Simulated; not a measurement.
Geometry optimisation of C₁₆H₃₀CoN₂O₄⁺, that is Co(tmeda)(acac)2 with one electron fewer.

```yaml
crystal:
  periodic: [false, false, false]
  atoms:
    - {symbol: Co, position_ang: [0.132872, 0.001492, 0.133182]}
    - {symbol: N, position_ang: [0.281488, -0.163347, 2.359475]}
    - {symbol: C, position_ang: [-0.173054, 1.094127, 2.964799]}
    - {symbol: C, position_ang: [-0.544984, -1.278899, 2.838450]}
    - {symbol: C, position_ang: [1.713929, -0.409046, 2.592868]}
    - {symbol: C, position_ang: [2.595757, 0.457571, 1.696699]}
    - {symbol: N, position_ang: [2.357894, 0.193203, 0.268360]}
    - {symbol: C, position_ang: [2.975087, -1.062368, -0.175308]}
    - {symbol: C, position_ang: [2.820025, 1.304736, -0.572963]}
    - {symbol: H, position_ang: [-0.089737, 1.061473, 4.078846]}
    - {symbol: H, position_ang: [-1.229725, 1.267017, 2.686461]}
    - {symbol: H, position_ang: [0.409205, 1.947719, 2.573955]}
    - {symbol: H, position_ang: [-0.468534, -1.402339, 3.946313]}
    - {symbol: H, position_ang: [-0.231059, -2.206268, 2.326138]}
    - {symbol: H, position_ang: [-1.598241, -1.083023, 2.561884]}
    - {symbol: H, position_ang: [1.905125, -1.480832, 2.385092]}
    - {symbol: H, position_ang: [1.988139, -0.236855, 3.663836]}
    - {symbol: H, position_ang: [3.669986, 0.300590, 1.967253]}
    - {symbol: H, position_ang: [2.376774, 1.529012, 1.876973]}
    - {symbol: H, position_ang: [4.089110, -1.016181, -0.098361]}
    - {symbol: H, position_ang: [2.693201, -1.250295, -1.228472]}
    - {symbol: H, position_ang: [2.597029, -1.913692, 0.418598]}
    - {symbol: H, position_ang: [3.926815, 1.441343, -0.503780]}
    - {symbol: H, position_ang: [2.540194, 1.094146, -1.622514]}
    - {symbol: H, position_ang: [2.298994, 2.229769, -0.266605]}
    - {symbol: O, position_ang: [-1.898332, -0.066255, 0.206209]}
    - {symbol: C, position_ang: [-2.658501, 0.850464, -0.252865]}
    - {symbol: C, position_ang: [-4.102943, 0.450287, -0.488477]}
    - {symbol: C, position_ang: [-2.252679, 2.178979, -0.541957]}
    - {symbol: C, position_ang: [-0.956402, 2.700615, -0.317258]}
    - {symbol: C, position_ang: [-0.684389, 4.159885, -0.629821]}
    - {symbol: O, position_ang: [0.036430, 2.041890, 0.151045]}
    - {symbol: H, position_ang: [-4.732659, 1.281935, -0.856229]}
    - {symbol: H, position_ang: [-4.130294, -0.380867, -1.223460]}
    - {symbol: H, position_ang: [-4.535969, 0.052506, 0.452343]}
    - {symbol: H, position_ang: [-3.013796, 2.867762, -0.934277]}
    - {symbol: H, position_ang: [-1.587605, 4.713976, -0.946939]}
    - {symbol: H, position_ang: [0.075697, 4.222173, -1.436860]}
    - {symbol: H, position_ang: [-0.244662, 4.655826, 0.259909]}
    - {symbol: O, position_ang: [0.174072, -2.039353, 0.059486]}
    - {symbol: C, position_ang: [-0.289192, -2.715103, -0.924315]}
    - {symbol: C, position_ang: [-0.580388, -4.175557, -0.635318]}
    - {symbol: C, position_ang: [-0.526588, -2.210567, -2.225033]}
    - {symbol: C, position_ang: [-0.257248, -0.882703, -2.646477]}
    - {symbol: C, position_ang: [-0.505169, -0.501199, -4.093898]}
    - {symbol: O, position_ang: [0.193937, 0.047971, -1.898673]}
    - {symbol: H, position_ang: [-0.896724, -4.742895, -1.530544]}
    - {symbol: H, position_ang: [0.319295, -4.655157, -0.197665]}
    - {symbol: H, position_ang: [-1.380624, -4.241118, 0.131639]}
    - {symbol: H, position_ang: [-0.913378, -2.912557, -2.976859]}
    - {symbol: H, position_ang: [-0.864721, -1.344379, -4.712905]}
    - {symbol: H, position_ang: [0.428011, -0.095256, -4.535865]}
    - {symbol: H, position_ang: [-1.251488, 0.319624, -4.126114]}
basis:
  gaussian: {orbitals: def2-SVP, fitting: {mean_field: def2-universal-jkfit}}
total_charge: 1
magnetization: {spin_polarized: true, initial_magnetization: 4}
hamiltonian: {xc: pbe, dispersion: d4}
scf: {lower_state_search: "off"}
output: {orbitals: {seedname: orbitals}}
relax: {f_tol: 0.03, max_steps: 70}
```

```sh
$ dft run in.yaml --threads 2 --pin off --events-out ev --progress --plain --max-ram 32768MiB --backend cuda --devices 0, --max-vram 18GiB
```

It prints (some lines left out):

```
Functional definition: PBE
mean field -65807.74904078 eV, -2418.3901711541 hartree, gradient 2.5e-6 eV, S^2 6.008521; 0 other end points of the search recorded, 0 dependent functions left out
relax step   1: F+E_penalty+E_count = -65809.64291506 eV  Δ(F+E_penalty+E_count) = +0.000e0 eV  max|allowed force component| = 8.262e-1 eV/Å  Δτ_max = 0.0000 Å  (52 SCF iters, accepted)
mean field -65807.83598227 eV, -2418.3933661950 hartree, gradient 2.5e-6 eV, S^2 6.009026; 0 other end points of the search recorded, 0 dependent functions left out
relax step   2: F+E_penalty+E_count = -65809.73156695 eV  Δ(F+E_penalty+E_count) = -8.865e-2 eV  max|allowed force component| = 5.033e-1 eV/Å  Δτ_max = 0.0416 Å  (39 SCF iters, accepted)
mean field -65807.85541465 eV, -2418.3940803218 hartree, gradient 2.7e-6 eV, S^2 6.010044; 0 other end points of the search recorded, 0 dependent functions left out
relax step   3: F+E_penalty+E_count = -65809.76368211 eV  Δ(F+E_penalty+E_count) = -3.212e-2 eV  max|allowed force component| = 2.225e-1 eV/Å  Δτ_max = 0.0671 Å  (37 SCF iters, accepted)
mean field -65807.86654965 eV, -2418.3944895255 hartree, gradient 2.7e-6 eV, S^2 6.009835; 0 other end points of the search recorded, 0 dependent functions left out
relax step   4: F+E_penalty+E_count = -65809.77029506 eV  Δ(F+E_penalty+E_count) = -6.613e-3 eV  max|allowed force component| = 2.000e-1 eV/Å  Δτ_max = 0.0285 Å  (31 SCF iters, accepted)
mean field -65807.86987854 eV, -2418.3946118601 hartree, gradient 2.4e-6 eV, S^2 6.009764; 0 other end points of the search recorded, 0 dependent functions left out
relax step   5: F+E_penalty+E_count = -65809.77239851 eV  Δ(F+E_penalty+E_count) = -2.103e-3 eV  max|allowed force component| = 4.675e-2 eV/Å  Δτ_max = 0.0132 Å  (29 SCF iters, accepted)
mean field -65807.86970085 eV, -2418.3946053300 hartree, gradient 3.5e-6 eV, S^2 6.009789; 0 other end points of the search recorded, 0 dependent functions left out
relax step   6: F+E_penalty+E_count = -65809.77278663 eV  Δ(F+E_penalty+E_count) = -3.881e-4 eV  max|allowed force component| = 2.566e-2 eV/Å  Δτ_max = 0.0033 Å  (26 SCF iters, accepted)
Total energy: -65809.77286278 eV, -2418.4645452409 hartree
Atom 0 at     0.143672     0.001685     0.143699 Å, force     0.017686     0.000228     0.017639 eV/Å
Atom 1 at     0.281248    -0.182711     2.338880 Å, force    -0.000389     0.000743    -0.002334 eV/Å
Atom 2 at    -0.190096     1.075950     2.952078 Å, force     0.001415    -0.004482     0.000038 eV/Å
Atom 3 at    -0.538535    -1.306898     2.828561 Å, force     0.001159     0.003126     0.000586 eV/Å
Atom 4 at     1.723096    -0.413123     2.595498 Å, force    -0.004290     0.002217     0.000649 eV/Å
Atom 5 at     2.598631     0.462173     1.705555 Å, force     0.000693    -0.002228    -0.004272 eV/Å
Atom 6 at     2.337407     0.212512     0.267742 Å, force    -0.002337    -0.000798    -0.000350 eV/Å
Atom 7 at     2.962536    -1.044386    -0.192484 Å, force    -0.000072     0.004466     0.001346 eV/Å
Atom 8 at     2.810181     1.332766    -0.567198 Å, force     0.000591    -0.003080     0.001142 eV/Å
Atom 9 at    -0.115502     1.022696     4.061654 Å, force    -0.000160     0.000793     0.000507 eV/Å
Atom 10 at    -1.246046     1.245433     2.671603 Å, force    -0.000126    -0.000224     0.000151 eV/Å
Atom 11 at     0.400840     1.934727     2.587749 Å, force     0.000103     0.000034    -0.000093 eV/Å
Atom 12 at    -0.454493    -1.408687     3.933852 Å, force    -0.000584    -0.000519     0.000434 eV/Å
Atom 13 at    -0.210282    -2.241618     2.340612 Å, force     0.000290     0.000166     0.000034 eV/Å
Atom 14 at    -1.595609    -1.126443     2.558172 Å, force    -0.000080    -0.000248    -0.000444 eV/Å
Atom 15 at     1.929526    -1.484821     2.403758 Å, force    -0.000072     0.000359    -0.000081 eV/Å
Atom 16 at     1.969597    -0.227980     3.666510 Å, force     0.001007    -0.000364     0.000982 eV/Å
Atom 17 at     3.672901     0.291950     1.948614 Å, force     0.000988     0.000405     0.000987 eV/Å
Atom 18 at     2.395774     1.533911     1.900845 Å, force    -0.000078    -0.000363    -0.000069 eV/Å
Atom 19 at     4.071799    -0.977670    -0.124333 Å, force     0.000507    -0.000791    -0.000143 eV/Å
Atom 20 at     2.678634    -1.229115    -1.244960 Å, force     0.000146     0.000229    -0.000136 eV/Å
Atom 21 at     2.611095    -1.900442     0.410088 Å, force    -0.000105    -0.000063     0.000116 eV/Å
Atom 22 at     3.914654     1.447984    -0.489997 Å, force     0.000417     0.000526    -0.000589 eV/Å
Atom 23 at     2.536586     1.137269    -1.620769 Å, force    -0.000454     0.000237    -0.000079 eV/Å
Atom 24 at     2.313297     2.265584    -0.247049 Å, force     0.000032    -0.000139     0.000293 eV/Å
Atom 25 at    -1.871031    -0.020229     0.193614 Å, force    -0.022436     0.007700    -0.008319 eV/Å
Atom 26 at    -2.663081     0.857731    -0.294685 Å, force     0.024582    -0.025658     0.007192 eV/Å
Atom 27 at    -4.090880     0.426710    -0.505298 Å, force    -0.005575     0.003613     0.000520 eV/Å
Atom 28 at    -2.256491     2.181079    -0.615098 Å, force     0.004346     0.013146     0.004068 eV/Å
Atom 29 at    -0.963165     2.684056    -0.359884 Å, force    -0.014138     0.010323    -0.013099 eV/Å
Atom 30 at    -0.635104     4.131065    -0.612400 Å, force     0.002597    -0.000430     0.001803 eV/Å
Atom 31 at    -0.003132     1.961359     0.105720 Å, force     0.002082    -0.020149     0.000347 eV/Å
Atom 32 at    -4.730122     1.236882    -0.899320 Å, force     0.000360    -0.000400    -0.000273 eV/Å
Atom 33 at    -4.109679    -0.431693    -1.208244 Å, force     0.000409    -0.000401     0.001445 eV/Å
Atom 34 at    -4.512817     0.058298     0.451909 Å, force    -0.001608     0.000822    -0.000032 eV/Å
Atom 35 at    -3.009893     2.873439    -1.012780 Å, force    -0.000840    -0.001801    -0.000933 eV/Å
Atom 36 at    -1.516052     4.719875    -0.924242 Å, force    -0.000200    -0.000043    -0.000190 eV/Å
Atom 37 at     0.141266     4.196437    -1.403217 Å, force     0.000035    -0.001511     0.001615 eV/Å
Atom 38 at    -0.197372     4.580820     0.301893 Å, force    -0.000921     0.001323     0.000900 eV/Å
Atom 39 at     0.127582    -1.959688     0.018876 Å, force     0.000418     0.019984     0.001885 eV/Å
Atom 40 at    -0.332874    -2.698997    -0.930949 Å, force    -0.012959    -0.010516    -0.013767 eV/Å
Atom 41 at    -0.565137    -4.145395    -0.585693 Å, force     0.001849     0.000397     0.002556 eV/Å
Atom 42 at    -0.600123    -2.213821    -2.228611 Å, force     0.004113    -0.012606     0.004287 eV/Å
Atom 43 at    -0.298540    -0.891077    -2.651287 Å, force     0.006953     0.025545     0.024205 eV/Å
Atom 44 at    -0.521596    -0.478485    -4.082636 Å, force     0.000493    -0.003667    -0.005462 eV/Å
Atom 45 at     0.182359     0.001661    -1.871337 Å, force    -0.008137    -0.007901    -0.022348 eV/Å
Atom 46 at    -0.875812    -4.747397    -1.458095 Å, force    -0.000192     0.000029    -0.000171 eV/Å
Atom 47 at     0.357859    -4.579131    -0.150006 Å, force     0.000784    -0.001253    -0.000827 eV/Å
Atom 48 at    -1.349400    -4.212306     0.197136 Å, force     0.001465     0.001502    -0.000021 eV/Å
Atom 49 at    -0.992422    -2.919503    -2.972411 Å, force    -0.000992     0.001794    -0.000887 eV/Å
Atom 50 at    -0.907849    -1.300711    -4.711136 Å, force    -0.000280     0.000339     0.000380 eV/Å
Atom 51 at     0.428591    -0.101995    -4.513202 Å, force     0.000089    -0.000850    -0.001618 eV/Å
Atom 52 at    -1.236014     0.370250    -4.107295 Å, force     0.001419     0.000438     0.000432 eV/Å
Dipole moment:     0.130898     0.001232     0.129390 e Å
Checks for a lower state left out: stability, starts, cluster_reference, orbital_swaps, neighbouring_geometries, increment
```

Run time 46 s (2 threads of AMD EPYC 7R13 on a shared host and a share (18 GiB) of an NVIDIA H100 80GB HBM3).

Single mean-field runs in def2-SVP are fitted with def2-universal-jkfit.
